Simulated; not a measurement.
## Worked example: the step energy

An elementary step of C3H12AlN, closed shell (C₃H₉Al ([CH3][Al]([CH3])[CH3]) + NH₃ → C₂H₈AlN ([CH3][Al]([CH3])[NH2]) + CH₄; Al–C, H–N broken or loosened, Al–N, C–H formed or tightened). “Start” and “end” are the PBE0-D4/def2-TZVP structures reached by relaxing down either side of its saddle point, with the molecules still in contact.

Basis: def2-TZVPP and def2-QZVPP; cores frozen in the correlated methods.

Energies in eV:

| quantity | end | start |
| --- | --- | --- |
| Hartree–Fock, triple zeta (X = 3) | -11349.65095 | -11349.44318 |
| Hartree–Fock, quadruple zeta (X = 4) | -11350.09902 | -11349.87566 |
| MP2 correlation, X = 3 | -23.43728 | -23.57028 |
| MP2 correlation, X = 4 | -24.96613 | -25.09997 |
| CCSD(T) correlation, X = 3 | -26.03544 | -26.18311 |

Task: Work out the step energy at the basis limit: extrapolate Hartree–Fock as E(X) = E∞ + A exp(−7.88 √X) and the MP2 correlation as E(X) = E∞ + B X^−2.97 (the exponents that Neese and Valeev fitted for def2-TZVPP and QZVPP), then add CCSD(T) − MP2 in triple zeta.

Result: Each step is linear, so take the differences first (end − start): Hartree–Fock -0.20777 (X = 3) and -0.22336 (X = 4); MP2 correlation 0.13300 and 0.13384; CCSD(T) correlation 0.14767.
Two points give E∞ = E(4) + w [E(4) − E(3)], with w = 1/(exp(7.88 (2 − √3)) − 1) = 0.1377 for Hartree–Fock and w = 1/((4/3)^2.97 − 1) = 0.7407 for the correlation.
Hartree–Fock: -0.22336 + 0.1377 × (-0.01559) = -0.2255 eV.
MP2 correlation: 0.13384 + 0.7407 × 0.00084 = 0.1345 eV.
CCSD(T) − MP2: 0.14767 − 0.13300 = 0.0147 eV.
Sum: -0.2255 + 0.1345 + 0.0147 = -0.0763 eV, or -1.76 kcal/mol. Plain CCSD(T) in triple zeta gives -0.0601 eV, so the larger basis shifts the result by -0.0162 eV.

The T1 diagnostic stays at or below 0.010.

The step is the kind of exchange with an N–H group that builds nitride films in atomic layer and chemical vapour deposition.

Labels in which every atom is bracketed show which atoms are joined, not bond orders.

For scale, one of the runs: CCSD(T)/def2-TZVPP, 334 basis functions, launched by `dft run in.yaml --threads 8 --pin off --events-out ev --progress --plain --max-ram 19148MiB`. The run took 4 min on 8 CPU threads of a Oxide Virtual Turin-like (shared host), with 15 GiB of host memory at its peak.
